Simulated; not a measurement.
One start relaxed at several levels (unnamed code in def2-TZVP; correlated levels with the program's default frozen cores; the program runs unrestricted): ZnF, multiplicity 2.

```xyz
2

Zn    -0.4303    -0.4568    -0.6742
F      0.4303     0.4568     0.6742
```
Charge 0, spin multiplicity 2.

CCSD(T) started from a stationary point reached with PBE0/def2-TZVP. Bonds are judged by distance (1.2 times the sum of covalent radii, 1.32 for bridging hydrogen, 1.5 where pieces are held stiffly; atoms across a flat four-ring of two O, N, S or halogen bridges, and doubly bridged s-block atoms, are not joined).

The multiplicity alone is fixed; the levels may sit in different spatial states.

```tsv
level	first stationary point	lowering from it (kcal/mol)	final structure	point group	F–Zn bonds (Å)	lowest mode (cm⁻¹)	rough cost (core-s, shared machine)
PBE	minimum	0.0	same bonds	C∞v	1.809	560	10
r2SCAN	minimum	0.0	same bonds	C∞v	1.782	603	30
B3LYP (VWN5)	minimum	0.0	same bonds	C∞v	1.804	576	20
PBE0	minimum	0.0	same bonds	C∞v	1.788	597	20
CCSD(T)	minimum	0.0	same bonds	C∞v	(withheld)	(withheld)	2000 (from a pre-relaxed start)
```

Question: Estimate the withheld CCSD(T) entries.

Answer: 
- CCSD(T), F–Zn bonds (Å): 1.784
- CCSD(T), lowest mode (cm⁻¹): 608

No other multiplicity that converged ends lower.
PBE, r2SCAN, B3LYP (VWN5), PBE0: At the end point <S²> = 0.75.
CCSD(T): At the end point <S²> of the reference = 0.75.
CCSD(T): Frozen core orbitals: 6, fewer than the noble-gas cores hold.
